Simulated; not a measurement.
The manganese ion Mn14+, 11 electrons, occupied as [Ne] 3s1. Method: scalar-relativistic Kohn-Sham, LB94 model potential, spin-polarised, spherical densities, finite nucleus; open shells are filled with parallel spins first; Fermi nuclear charge, rms radius 3.7057 fm; computed with a radial shooting solver on a logarithmic mesh with Libxc functionals.

Normalised radial functions P(r) = r R(r), r in bohr:

r	2s up	3s down
0.004413	0.3080	0.1467
0.005477	0.3705	0.1765
0.006853	0.4454	0.2121
0.008573	0.5305	0.2526
0.01073	0.6242	0.2970
0.01342	0.7230	0.3438
0.01679	0.8206	0.3896
0.021	0.9063	0.4295
0.02628	0.9648	0.4555
0.03261	0.9757	0.4579
0.0408	0.9147	0.4242
0.05104	0.7529	0.3403
0.06386	0.4675	0.1952
0.07989	0.0508	-0.0133
0.09995	-0.4757	-0.2703
0.125	-1.0508	-0.5357
0.1564	-1.5735	-0.7414
0.1942	-1.9142	-0.8012
0.2429	-1.9997	-0.6415
0.3039	-1.7831	-0.2270
0.3802	-1.3375	0.3728
0.4756	-0.8203	0.9734
0.595	-0.3959	1.3368
0.7444	-0.1433	1.3121
0.9314	-0.0364	0.9579
1.156	-0.0064	0.5244
1.446	-0.0006	0.1960
1.809	0.0000	0.0472
2.263	0.0000	0.0066

2s up: eigenvalue -1188.4 eV, 1 radial node at r = 0.0818 bohr, <r> = 0.275 bohr, 90 % of the charge inside 0.425 bohr. 3s down (empty): eigenvalue -444.84 eV, 2 radial nodes at r = 0.0789, 0.333 bohr, <r> = 0.700 bohr, 90 % of the charge inside 1.02 bohr.

Timing: the calculation behind this took 2.9 s (wall time) on one thread (processor not recorded).
